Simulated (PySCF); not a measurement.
CH8GeO2Si

The system: CH8GeO2Si, a small molecule; neutral, singlet. The structure, one conformer, was relaxed in the gas phase by PBE0-D3(BJ)/def2-SVP. No frequency run checks that it is a minimum.

SMILES: [SiH3]OC[O][GeH3]

```tsv
atom	x (Å)	y (Å)	z (Å)
C1	0.241	-1.196	-0.139
O2	-0.855	-0.745	0.600
Si3	-2.155	0.036	-0.118
O4	0.895	-0.171	-0.799
Ge5	1.717	1.115	0.156
H6	0.906	-1.717	0.577
H7	-0.084	-1.918	-0.914
H8	-3.274	-0.049	0.858
H9	-2.516	-0.657	-1.393
H10	-1.860	1.472	-0.403
H11	0.692	2.159	0.627
H12	2.720	1.724	-0.831
H13	2.410	0.435	1.352
```

Shieldings: GIAO PBE0/pcSseg-1. Shifts are against computed references at the same level: C TMS (σ 184.4 ppm), H TMS (σ 31.27 ppm), Si TMS (σ 352.0 ppm). Core levels by delta-SCF with SCAN, pcX-2 on the ionised atom and pcseg-1 elsewhere, spin-free X2C (2p3/2 is the spin-free 2p value less a third of a first-order spin-orbit splitting); from the vacuum level, for chosen atoms.

(1) Give the shieldings and core levels atom by atom.

(2) Which of O2, O4 holds its core electrons tightest, and by how much against the loosest?

(3) By CAM-B3LYP/def2-SVPD (TDDFT singlets, Tamm-Dancoff triplets, ionisation by delta-SCF), where does absorption start, and what does vertical ionisation take?

## Answers

(1) 
```
      atoms   bonded to  σ (ppm)  δ (ppm)  core level (eV)
         C1   2 O + 2 H     88.8     95.6        1s 293.73
         O2  1 C + 1 Si    261.8        -        1s 538.06
        Si3   1 O + 3 H    382.1    -30.1     2p3/2 107.43
         O4  1 C + 1 Ge    264.1        -        1s 537.79
        Ge5   1 O + 3 H   1402.9        -                -
         H6         1 C    26.24     5.03                -
         H7         1 C    26.12     5.15                -
  H8 H9 H10        1 Si    26.45     4.82                -
H11 H12 H13        1 Ge    26.22     5.05                -
```

Values are those of this one static structure, with the three H of a rotating XH3 group averaged; atoms that internal rotation interchanges would show their mean in an NMR spectrum.

(2) O2 (bonded to 1 C + 1 Si), by 0.28 eV over O4 (bonded to 1 C + 1 Ge).

(3) The lowest singlet lies at 7.15 eV (f 0.010), the strongest of the first 6 at 7.88 eV (f 0.051), the lowest triplet at 6.77 eV; vertical ionisation takes 10.40 eV.

Shieldings and excitations lack spin-orbit coupling, which matters at and next to atoms heavier than Zn.

The 3 runs behind this took 4 min in all, one thread each of AMD EPYC 7R43 64-Core on a shared host, launched as `OMP_NUM_THREADS=1 python cluster_run.py task.json out`.
